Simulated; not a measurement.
Reactions of C$_{6}$H$_{12}$ (`C/C=C\C(C)C`).

Program: an electronic-structure code. Geometries: PBE0-D4/def2-TZVP. ΔE: electronic, gas phase. CCSD(T)/CBS adds triple-zeta CCSD(T) − MP2 to the extrapolated MP2 energy (def2 sets, frozen cores). This one scheme is used for every species, atoms too. Double bonds are as drawn, so ΔE can hold a change between cis and trans. DFT in def2-TZVPP. B3LYP here is the variant with VWN-RPA as its local correlation; programs differ in this. No spin–orbit coupling; open shells (•) take unrestricted orbitals. Spin–orbit coupling would lower the free atoms: a little for C. Bonds to Ge are less sure, by a few kJ/mol each and by 10 to 20 or more in all where they break to atoms, as the def2 sets lack core-valence functions. Scalar relativity is left out up to krypton. One conformer a species, not always the lowest.

```json
{"reaction": "`C/C=C\\C(C)C` + `[OH][Ge]([OH])([SiH3])[Cl]` → `C[O][Ge]([OH])([SiH3])[Cl]` + `C/C=C\\CC`", "B3LYP-D4 (eV)": "0.54", "B2PLYP (eV)": "0.58", "CCSD/CBS(def2) (eV)": "0.63"}
{"reaction": "`C/C=C\\C(C)C` → `C=C(C)C(C)C`", "B3LYP-D4 (eV)": "-0.04", "B2PLYP (eV)": "-0.03", "CCSD/CBS(def2) (eV)": "-0.05"}
{"reaction": "`C/C=C\\C(C)C` → 6 C• + 12 H•", "B3LYP-D4 (eV)": "75.84", "B2PLYP (eV)": "75.08", "CCSD/CBS(def2) (eV)": "74.77"}
{"reaction": "`C/C=C\\C(C)C` → `CCC=C(C)C`", "B3LYP-D4 (eV)": "-0.09", "B2PLYP (eV)": "-0.09", "CCSD/CBS(def2) (eV)": "-0.07"}
{"reaction": "`C/C=C\\C(C)C` + `CC(C)S` → `CCC(C)S` + `C/C=C\\CC`", "B3LYP-D4 (eV)": "0.04", "B2PLYP (eV)": "0.05", "CCSD/CBS(def2) (eV)": "0.05"}
{"reaction": "`C/C=C\\C(C)C` + ethylene → `C=C/C=C\\C` + propane", "B3LYP-D4 (eV)": "-0.30", "B2PLYP (eV)": "-0.30", "CCSD/CBS(def2) (eV)": "-0.21"}
```

Give the CCSD(T)/CBS values in the same order. (An estimate is asked.)

Computed: 0.64, -0.06, 75.67, -0.07, 0.06, -0.22 eV.

Largest T1 diagnostic: 0.012, for `C[O][Ge]([OH])([SiH3])[Cl]`.

Wall times of runs on species here (6 to 18 atoms): PBE0-D4/def2-TZVPP single point (11 runs), 0.5 to 16 s each on 2 to 4 threads, plus one NVIDIA H100 GPU for 4 of the runs; PBE0-D4/def2-TZVP vibrational analysis (7 runs), 12 s to 4.3 min each on 2 to 4 threads. They ran on various AMD EPYC, Arm Neoverse and Intel Xeon processors (where recorded). Some hosts and some GPUs were shared, and the program was a development build.
